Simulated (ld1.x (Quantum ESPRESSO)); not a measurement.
**Pseudopotential generation for Pa: PAW, BLYP, scalar-relativistic.**

ld1.x (Quantum ESPRESSO) 7.5 was run on this input:

```
&input
   title='Pa', zed=91., rel=1, dft='BLYP', iswitch=3,
   config='[Rn] 5f2 6d1 7s2 7p0',
   nld=4, rlderiv=4.50, eminld=-4.0, emaxld=5.0, deld=0.02
 /
 &inputp
   pseudotype=3, lpaw=.true., tm=.true., lloc=-1, rcloc=2.40,
   nlcc=.true., new_core_ps=.true.,
   which_augfun='PSQ', rmatch_augfun_nc=.true.,
   file_pseudopw='Pa.UPF', file_wfcaegen='ae.wfc', file_wfcncgen='nc.wfc', file_beta='beta', file_chi='chi', file_wfcusgen='us.wfc'
 /
8
7S  1  0   2.00   0.00  3.05  4.15  0.0
7S  1  0   0.00   4.70  3.05  4.15  0.0
6P  2  1   6.00   0.00  2.80  3.70  0.0
7P  3  1   0.00   0.00  2.80  3.70  0.0
6D  3  2   1.00   0.00  2.70  3.55  0.0
6D  3  2   0.00   0.25  2.70  3.55  0.0
5F  4  3   2.00   0.00  1.50  1.90  0.0
5F  4  3   0.00   2.75  1.50  1.90  0.0
 &test
   configts(1)='5f2 6p6 6d1 7s2 7p0'
 /
```

Command:

```bash
ld1.x < Pa.in > Pa.out
```

Output (shortened: banner, matrices, multipoles, cross overlaps and the repeated all-electron block are left out):

```
[... start of the log left out ...]
     s(7P/7P) =  1.000000  <r> =   6.3479  <r2> =   46.6158  r(max) =   5.1507

     ------------------------ End of All-electron run ------------------------

     --------------------- Generating PAW atomic setup --------------------

      Generating local potential from pseudized AE potential:
      Matching radius rcloc =   2.4000

      Local pseudo, rcloc= 2.373 Estimated cut-off energy=     4.47 Ry

      Computing core charge for nlcc:

       r > 1.29 : true rho core
      Core charge pseudized with two Bessel functions
      Integrated core pseudo-charge :  22.75
      Wfc-us  7S rcutus= 4.113  Estimated cut-off energy=     7.46 Ry
      Wfc-us  7S rcutus= 4.113  Estimated cut-off energy=     5.00 Ry
      Wfc-us  6P rcutus= 3.722  Estimated cut-off energy=     6.48 Ry
      Wfc-us  7P rcutus= 3.722  Estimated cut-off energy=    12.10 Ry
      Wfc-us  6D rcutus= 3.540  Estimated cut-off energy=     9.17 Ry
      Wfc-us  6D rcutus= 3.540  Estimated cut-off energy=    11.58 Ry
      Wfc-us  5F rcutus= 1.895  Estimated cut-off energy=    43.92 Ry
      Wfc-us  5F rcutus= 1.895  Estimated cut-off energy=    75.34 Ry

     Required augmentation: PSQ   radius:    4.150000

     Q pseudized with Bessel functions
     Expected ecutrho=     268.6848 due to l1=  2   l2=  3

 %%%%%%%%%%%%%%%%%%%%%%%%%%%%%%%%%%%%%%%%%%%%%%%%%%%%%%%%%%%%%%%%%%%%%%%%%%%%%%
     Error in routine new_paw_hamiltonian (1):
     negative rho
 %%%%%%%%%%%%%%%%%%%%%%%%%%%%%%%%%%%%%%%%%%%%%%%%%%%%%%%%%%%%%%%%%%%%%%%%%%%%%%

     stopping ...
```

The run stopped because the spherical valence density built from the smooth waves and the augmentation charge turned negative at some radius.

The run took about 0.25 s on one core of a shared server CPU.
